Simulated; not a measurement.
Minus the highest occupied eigenvalue as an estimate of the ionisation energy, Pa60+ to Pa79+. The LB94 potential has the -1/r tail that LDA and GGA lack but no energy functional. Calculated with a radial shooting solver on a logarithmic mesh with Libxc functionals: Dirac Kohn-Sham, LB94 model potential, spin-unpolarised, spherical densities, finite nucleus; open shells fill j = l - 1/2 first; Fermi nuclear charge, rms radius 5.6995 fm.

| species | configuration | HOMO | -e(HOMO) (eV) | <r> (bohr) | IE, NIST (eV) | kind |
|---|---|---|---|---|---|---|
| Pa60+ | [Ar] 3d10 4s2 4p1 | 4p1/2 | 4183.6 | 0.284 | 4161 | theory |
| Pa61+ | [Ar] 3d10 4s2 | 4s1/2 | 4405.1 | 0.289 | 4370 | theory |
| Pa62+ | [Ar] 3d10 4s1 | 4s1/2 | 4488.4 | 0.287 | 4454 | semi-emp. |
| Pa63+ | [Ar] 3d10 | 3d5/2 | 7155.5 | 0.138 | 7181 | theory |
| Pa64+ | [Ar] 3d9 | 3d5/2 | 7324.1 | 0.137 | 7341 | theory |
| Pa65+ | [Ar] 3d8 | 3d5/2 | 7494.2 | 0.136 | 7510 | theory |
| Pa66+ | [Ar] 3d7 | 3d5/2 | 7665.8 | 0.135 | 7690 | theory |
| Pa67+ | [Ar] 3d6 | 3d5/2 | 7838.8 | 0.134 | 7870 | theory |
| Pa68+ | [Ar] 3d5 | 3d5/2 | 8013.4 | 0.133 | 8040 | theory |
| Pa69+ | [Ar] 3d4 | 3d3/2 | 8390.7 | 0.128 | 8410 | theory |
| Pa70+ | [Ar] 3d3 | 3d3/2 | 8574.1 | 0.127 | 8590 | theory |
| Pa71+ | [Ar] 3d2 | 3d3/2 | 8759.0 | 0.126 | 8780 | theory |
| Pa72+ | [Ar] 3d1 | 3d3/2 | 8945.3 | 0.126 | 8960 | theory |
| Pa73+ | [Ar] | 3p3/2 | 9466.6 | 0.147 | 9460 | theory |
| Pa74+ | [Ne] 3s2 3p5 | 3p3/2 | 9627.8 | 0.146 | 9620 | theory |
| Pa75+ | [Ne] 3s2 3p4 | 3p3/2 | 9789.9 | 0.146 | 9790 | theory |
| Pa76+ | [Ne] 3s2 3p3 | 3p3/2 | 9953.0 | 0.145 | 9950 | theory |
| Pa77+ | [Ne] 3s2 3p2 | 3p1/2 | 11134.4 | 0.130 | 11100 | theory |
| Pa78+ | [Ne] 3s2 3p1 | 3p1/2 | 11317.3 | 0.129 | 11290 | theory |
| Pa79+ | [Ne] 3s2 | 3s1/2 | 11711.8 | 0.138 | 11660 | theory |

Reference values: NIST Atomic Spectra Database (exp. = measured, semi-emp. = semi-empirical, theory = theoretical value adopted there). Spin polarisation and multiplet splitting are left out.

Beside tabulated values, note that spin-unpolarised runs miss the spin-polarisation part of the exchange energy of open shells.

Time and hardware: 20 timed runs behind this took 0.05 to 0.09 s of wall time each (median 0.07 s), on one thread (processor not recorded).
